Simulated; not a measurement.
Saddle point of CH$_{6}$BCl$_{2}$N, closed shell (CH₃BCl₂ ([CH3][B]([Cl])[Cl]) + NH₃ → BNH₂Cl₂ ([NH2][B]([Cl])[Cl]) + CH₄; bonds formed: C2–H5; dative contacts that become bonds: B1–N6; bonds broken: B1–C2, H5–N6), PBE0-D4/def2-TZVP structure:

```
11
angstrom
B -0.3716 -0.6171 0.0093
C 1.0740 0.3126 -0.6446
Cl -1.3975 -1.0117 -1.4310
Cl 0.3193 -2.0107 0.9381
H 0.1227 0.7144 0.2072
N -1.0181 0.4447 0.9231
H 0.8997 1.1321 -1.3471
H 1.9001 0.5365 0.0355
H 1.3676 -0.5549 -1.2325
H -0.9790 0.2592 1.9138
H -1.9170 0.7946 0.6281
```

Energies are electronic, without zero-point energy. Barriers and step energies count from the start structure reached by relaxing down the imaginary mode; all methods use the PBE0-D4 structures, on which another method's saddle can fall below an end. Computed with an electronic-structure code (basis: def2-TZVPP, with def2-QZVPP for the basis limit); correlated methods freeze the cores. B3LYP uses VWN-RPA correlation. Extrapolation: Hartree–Fock as exp(−7.88 √X), correlation as X^−2.97.

| method | barrier (kJ/mol) | step energy (kJ/mol) |
| --- | --- | --- |
| SPW92 | ? | 7.9 |
| PBE-D4 | 186.0 | -20.8 |
| BLYP-D4 | 200.1 | -38.9 |
| r2SCAN-D4 | 198.8 | -22.4 |
| B97M-V | 211.5 | -30.3 |
| PBE0-D4 | 202.6 | -14.6 |
| B3LYP-D4 | 212.0 | -33.5 |
| r2SCAN0-D4 | 210.0 | -17.0 |
| BHLYP-D4 | 232.2 | -29.0 |
| CAM-B3LYP-D4 | 215.8 | -28.8 |
| wB97X-V | ? | -19.1 |
| wB97M-V | 212.0 | -20.5 |
| B2PLYP | 215.3 | -33.3 |
| PBE-QIDH | ? | -11.4 |
| RPA on PBE | 217.9 | -25.1 |
| HF | 267.6 | -52.9 |
| MP2 | 212.7 | -15.2 |
| CCSD | 228.6 | -23.5 |
| CCSD(T) | 219.9 | -20.3 |

Q: Fill in the withheld barriers. (An estimate is asked for; the value comes from the calculation.)

A: The calculation gives: SPW92 171.5; wB97X-V 214.7; PBE-QIDH 214.4 kJ/mol. Each is the energy of the saddle less that of the start structure, by the same method.

For comparison, the barrier by CCSD(T) at an estimated basis limit (MP2 extrapolated from triple and quadruple zeta, plus CCSD(T) − MP2 in triple zeta) is 219.5 kJ/mol.

No T1 diagnostic of these runs exceeds 0.010. The end structure is not quite a true minimum (one mode of 35i cm⁻¹).

The step is the kind of exchange with an N–H group that builds nitride films in atomic layer and chemical vapour deposition.

Labels in which every atom is bracketed show which atoms are joined, not bond orders.

For scale, one of the runs: CCSD(T)/def2-TZVPP, 261 basis functions, launched by `dft run in.yaml --threads 8 --pin off --events-out ev --progress --plain --max-ram 19148MiB`. Hardware: 8 CPU threads of an Intel Xeon Platinum 8375C, shared host. Wall time 63 s; peak host memory 6.2 GiB.
